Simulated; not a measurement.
The numbers below are computed, except where a source is named.
Neutral ruthenium, configuration [Kr] 4d7 5s1 (the NIST ground configuration).

Level of theory: scalar-relativistic Kohn-Sham, PBE, spin-polarised, spherical densities, point nucleus; open shells are filled with parallel spins first (spin-orbit coupling, left out, can overturn this in heavy ions) (a radial shooting solver on a logarithmic mesh with Libxc functionals).

Energy parts (Ry):
total: -9061.64927
kinetic: 9370.69109
electron-nucleus: -21860.35771
Hartree: 3694.93292
exchange-correlation: -266.91558

Orbitals (lengths in bohr, moments of r in powers of bohr; <r^-3> diverges for s and p1/2; r(max) is where P^2 peaks; r(90%) holds 90 % of the orbital's charge):
1s up: occ. 1; eigenvalue (Ry) -1612.363; r(90%) 0.0599; r(max) 0.02172; <r^2> 0.001510
1s down: occ. 1; eigenvalue (Ry) -1612.363; r(90%) 0.0599; r(max) 0.02172; <r^2> 0.001510
2s up: occ. 1; eigenvalue (Ry) -231.8201; r(90%) 0.225; r(max) 0.1229; <r^2> 0.02501
2s down: occ. 1; eigenvalue (Ry) -231.7917; r(90%) 0.225; r(max) 0.1229; <r^2> 0.02501
2p up: occ. 3; eigenvalue (Ry) -207.6127; r(90%) 0.207; <r^-3> 3000; r(max) 0.09824; <r^2> 0.01969
2p down: occ. 3; eigenvalue (Ry) -207.5912; r(90%) 0.207; <r^-3> 3000; r(max) 0.09824; <r^2> 0.01969
3s up: occ. 1; eigenvalue (Ry) -40.81181; r(90%) 0.594; r(max) 0.3616; <r^2> 0.1856
3s down: occ. 1; eigenvalue (Ry) -40.79652; r(90%) 0.594; r(max) 0.3616; <r^2> 0.1856
3p up: occ. 3; eigenvalue (Ry) -32.85868; r(90%) 0.608; <r^-3> 514.8; r(max) 0.3549; <r^2> 0.1889
3p down: occ. 3; eigenvalue (Ry) -32.84136; r(90%) 0.608; <r^-3> 514.6; r(max) 0.3549; <r^2> 0.1888
3d up: occ. 5; eigenvalue (Ry) -20.06659; r(90%) 0.611; <r^-3> 69.36; r(max) 0.3011; <r^2> 0.1768
3d down: occ. 5; eigenvalue (Ry) -20.04006; r(90%) 0.611; <r^-3> 69.34; r(max) 0.3012; <r^2> 0.1766
4s up: occ. 1; eigenvalue (Ry) -5.65871; r(90%) 1.48; r(max) 0.9154; <r^2> 1.180
4s down: occ. 1; eigenvalue (Ry) -5.52387; r(90%) 1.48; r(max) 0.9132; <r^2> 1.173
4p up: occ. 3; eigenvalue (Ry) -3.46185; r(90%) 1.68; <r^-3> 77.97; r(max) 0.9842; <r^2> 1.467
4p down: occ. 3; eigenvalue (Ry) -3.31636; r(90%) 1.67; <r^-3> 78.94; r(max) 0.9812; <r^2> 1.456
4d up: occ. 5; eigenvalue (Ry) -0.43844; r(90%) 2.77; <r^-3> 5.278; r(max) 1.216; <r^2> 3.561
4d down: occ. 2; eigenvalue (Ry) -0.28212; r(90%) 2.88; <r^-3> 5.243; r(max) 1.210; <r^2> 3.799
5s up: occ. 1; eigenvalue (Ry) -0.34994; r(90%) 4.99; r(max) 2.697; <r^2> 12.58
5s down: occ. 0; eigenvalue (Ry) -0.23981; r(90%) 5.40; r(max) 2.796; <r^2> 14.45

The highest occupied level is 4d down at -3.838 eV. The density falls to 0.001 e/bohr^3 at r = 4.47 bohr. Summed over all electrons, <r^2> = 52.55 bohr^2, which gives a Langevin (diamagnetic) susceptibility term of -41.6 x 10^-6 cm^3/mol.

Time and hardware: the calculation behind this took 0.23 s on one thread (processor not recorded).
